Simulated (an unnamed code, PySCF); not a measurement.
Gas-phase reaction 2 R1 → P1 + P2, each structure at its B3LYP-D3(BJ)/def2-TZVP stationary point, reached from a drawn start (curvature not checked).
P1, Br4Ti (SMILES [Br][Ti]([Br])([Br])[Br]) (charge 0, multiplicity 1):
```xyz
5

Ti     0.00002    -0.00002    -0.00001
Br     1.35169     1.33249     1.35170
Br     1.33908    -1.35077    -1.34655
Br    -1.33369     1.35798    -1.34453
Br    -1.35710    -1.33978     1.33949
```
R1, Br3Ti (SMILES [Br][Ti]([Br])[Br]) (charge 0, multiplicity 2):
```xyz
4

Ti     0.00041    -0.00031    -0.00055
Br     2.35434    -0.00928    -0.00897
Br    -1.16841     2.04278    -0.00172
Br    -1.18624    -2.03319     0.01114
```
P2, Br2Ti (SMILES [Br][Ti][Br]) (charge 0, multiplicity 3):
```csv
atom,x (Å),y (Å),z (Å)
Ti,0.0000,0.0000,-0.0002
Br,2.4030,-0.0043,0.0109
Br,-2.4030,0.0043,-0.0107
```

| level | reaction energy (kcal/mol) | cost |
|---|---|---|
| HF/def2-SVP | 37.42 | - |
| HF/def2-TZVPP | 35.90 | - |
| HF/def2-QZVPP | 36.18 | - |
| SVWN5/def2-TZVPP | 9.16 | ×0.3 |
| PBE/def2-TZVPP | 11.67 | ×1 |
| PBE-D3(BJ)/def2-TZVPP | 10.94 | ×1 |
| PBE-D4/def2-TZVPP | 10.84 | ×1 |
| BLYP/def2-TZVPP | 13.28 | ×0.8 |
| BLYP-D3(BJ)/def2-TZVPP | 11.37 | ×0.8 |
| BLYP-D4/def2-TZVPP | 11.45 | ×0.8 |
| revPBE/def2-TZVPP | 12.62 | ×0.7 |
| revPBE-D3(BJ)/def2-TZVPP | 10.91 | ×0.7 |
| revPBE-D4/def2-TZVPP | 10.70 | ×0.7 |
| r2SCAN/def2-TZVPP | 11.31 | ×0.8 |
| r2SCAN-D3(BJ)/def2-TZVPP | 11.13 | ×0.8 |
| r2SCAN-D4/def2-TZVPP | 11.16 | ×0.8 |
| B97M-V/def2-TZVPP | 11.19 | ×3 |
| B3LYP-D3(BJ)/def2-TZVPP | 13.95 | ×0.7 |
| B3LYP-D4/def2-TZVPP | 14.13 | ×0.7 |
| PBE0-D3(BJ)/def2-TZVPP | 14.27 | ×1 |
| PBE0-D4/def2-TZVPP | 14.29 | ×1 |
| BHLYP/def2-TZVPP | 21.55 | ×0.7 |
| BHLYP-D3(BJ)/def2-TZVPP | 20.11 | ×0.7 |
| BHLYP-D4/def2-TZVPP | 20.18 | ×0.7 |
| M06-2X/def2-TZVPP | 20.93 | - |
| CAM-B3LYP/def2-TZVPP | 17.45 | ×0.9 |
| CAM-B3LYP-D3(BJ)/def2-TZVPP | 16.67 | ×0.9 |
| wB97X-V/def2-TZVPP | 17.74 | ×3 |
| B2PLYP/def2-TZVPP | 8.49 | ×1 |
| B2PLYP-D4/def2-TZVPP | 7.92 | ×1 |
| MP2/def2-SVP | -1.66 | - |
| MP2/def2-TZVPP | 1.20 | - |
| MP2/def2-QZVPP | 1.40 | ×2 |
| SCS-MP2/def2-SVP | 4.40 | - |
| SCS-MP2/def2-TZVPP | 7.75 | - |
| SCS-MP2/def2-QZVPP | 8.29 | - |
| CCSD/def2-SVP | 21.22 | - |
| CCSD/def2-TZVPP | 21.49 | - |
| CCSD(T)/def2-SVP | 11.53 | ×0.9 |
| CCSD(T)/def2-TZVPP | 13.02 | ×2 |

P less R. No zero-point or thermal terms; singlets are restricted closed shells; open shells are unrestricted; no spin–orbit coupling. The spin states of the d-block species are the ones drawn and need not be the lowest.

Correlated levels freeze the cores. In cc and def2 sets filled d and f shells under p-block atoms count as core.

Run with the unnamed code; PySCF for M06-2X and the D3/D4 terms. All values are computed, each at the level named.

Costs are rough ratios of core time to PBE/def2-TZVPP (about 5 min over the structures, on one shared machine); a dash marks a level with no comparable run of its own.
